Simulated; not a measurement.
Basis sets compared for Rh(C5H4Cl)(CO)2 (C₇H₄ClO₂Rh). Total charge 0; singlet. Geometry PBE-D4/def2-SVP. The program on 4 threads of Arm Neoverse V1 on a shared host; times are rough, and most runs start from earlier orbitals.

Cartesian coordinates in Å:
```
Rh -0.740 0.245 0.358
C 1.531 0.195 0.317
Cl 2.580 0.954 1.465
C 1.122 0.786 -0.937
C 0.349 -0.200 -1.605
C 0.331 -1.407 -0.793
C 1.102 -1.181 0.381
H 1.360 1.799 -1.276
H -0.133 -0.084 -2.583
H -0.162 -2.348 -1.063
H 1.324 -1.886 1.188
C -2.555 0.013 0.064
O -3.691 -0.141 -0.132
C -1.105 1.297 1.842
O -1.313 1.958 2.775
```

In the def2 sets Rh takes a core potential; there is no spin–orbit coupling.

Binding counts from free atoms (Rh quartet, C triplet, Cl doublet, H doublet, O triplet) in the same basis, without a counterpoise term.

```json
{"level": "PBE-D4/def2-SVP", "functions": "195", "energy (Eh)": "-989.3514", "HOMO (eV)": "-5.28", "LUMO (eV)": "-2.44", "binding per atom (eV)": "5.44", "wall time": "3.8 s"}
{"level": "PBE0-D4/def2-SVP", "functions": "195", "energy (Eh)": "-989.3339", "HOMO (eV)": "-6.27", "LUMO (eV)": "-1.49", "binding per atom (eV)": "5.21", "wall time": "6 s"}
```

(1) Estimate the rows for PBE-D4/def2-TZVP, PBE0-D4/def2-TZVP.

Results:

(1) 
```tsv
level	functions	energy (Eh)	HOMO (eV)	LUMO (eV)	binding per atom (eV)	wall time
PBE-D4/def2-TZVP	380	-990.0122	-5.37	-2.54	5.37	7.5 s
PBE0-D4/def2-TZVP	380	-989.9921	-6.30	-1.54	5.15	16 s
```
